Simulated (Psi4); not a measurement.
Here is a job for Psi4.
```
memory 2 GB

molecule mol {
1 2
  C    -0.073882    1.119810    0.010353
  S    -0.041344   -0.650098   -0.006703
  H     1.309198   -0.804870    0.002888
  H    -1.108580    1.459369    0.005168
  H     0.444890    1.505535    0.894568
  H     0.459297    1.522683   -0.857495
}

set basis aug-cc-pvdz
set reference uhf
set puream true

energy('mp2')
print_variables()
```

**Question.** What does this run give for the MP2 correlation energy, total energy, number of basis functions, nuclear repulsion energy, SCF-reference <S^2>?

**Answer.** 
| Property | Result |
|---|---|
| MP2 correlation energy | -0.2775 Eh |
| total energy | -437.7008 Eh |
| number of basis functions | 86 |
| nuclear repulsion energy | 57.1107 Eh |
| SCF-reference <S^2> | 0.764 |

These values belong to the state on which the SCF converged, which isn't shown to be the lowest.
